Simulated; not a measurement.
Values are calculated unless marked as measured or tabulated.
Q: Valence configurations of Cf III (all share [Rn]). Level of theory: scalar-relativistic Kohn-Sham, PBE, spin-unpolarised, spherical densities, finite nucleus; Fermi nuclear charge, rms radius 5.84 fm (estimated from 0.836 A^(1/3) + 0.57 fm) (a radial shooting solver on a logarithmic mesh with Libxc functionals). Order these by energy: 5f8 7p2; 5f7.5 7s0.5 7p2; 5f8 7s2; 5f8 7s1 7p1; 5f10; 5f7 7s1 7p2; 5f9 7s1; 5f7.5 7s1.5 7p1; 5f9 6d1; 5f9 7p1.

A: From the lowest, in eV above it: 5f10 0.000; 5f9 7s1 5.020; 5f9 6d1 6.627; 5f9 7p1 10.917; 5f8 7s2 14.428; 5f8 7s1 7p1 20.969; 5f8 7p2 27.605; 5f7.5 7s1.5 7p1 27.794; 5f7.5 7s0.5 7p2 34.771; 5f7 7s1 7p2 43.203. NIST lists [Rn] 5f10 as the ground configuration; this level of theory agrees among the configurations tried. The energies are those of spherical spin-averaged densities, not of single terms.

Time and hardware: 10 timed runs behind this took 0.23 to 0.28 s of wall time each (median 0.26 s), on one thread (processor not recorded).
